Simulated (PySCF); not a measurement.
A survey of $^{33}$S NMR shifts

Isolated molecule, equivalent nuclei averaged, one conformer, relativity neglected. NMR shieldings at PBE0/pcSseg-1/GIAO; coordinates at the GFN2-xTB level; PySCF 2.14.0 with density-fitted response routines.

Shieldings were converted by a linear fit to measured shifts: $^{33}$S (scatter 33.3 ppm rms vs sulfate, solution or neat liquid). Occasional misses reach two or three times the rms, and more in compound classes unlike the fitted ones.

Task: Give the $^{33}$S shifts of `N#CC[Si@@H](S)N([SiH3])[SiH3]`, `C=C[C@@H](CS(=O)(=O)Cl)OC`, `N=C=S`.

Result: 
```
                     compound             environment  δ (ppm)
N#CC[Si@@H](S)N([SiH3])[SiH3]  sulfur bonded to Si, H     -499
    C=C[C@@H](CS(=O)(=O)Cl)OC         sulfonyl sulfur        7
                        N=C=S           thione sulfur     -522
```

Task: Order these by $^{33}$S shift, lowest first.
A. C=CC(=C)CNC(C)=S
B. CS[Si@@H](N)[SiH2][SiH2]C#N
C. C=Cc1cc(CS[SiH3])n[nH]1
D. CC(C)(C)c1ccsn1

Result: B (-492 ppm, sulfur bonded to C, Si), C (-430 ppm, sulfur bonded to C, Si), A (-13 ppm, thione sulfur), D (37 ppm, aromatic ring sulfur).

Timing: 7 timed runs behind this (PBE0/pcSseg-1 NMR shielding; inputs of 4 to 20 atoms) took 2.9 s to 1.8 min of wall time each (median 73 s), on one thread of various Arm Neoverse and Intel Xeon processors (where recorded). Some hosts were shared with other jobs, which can slow a run.
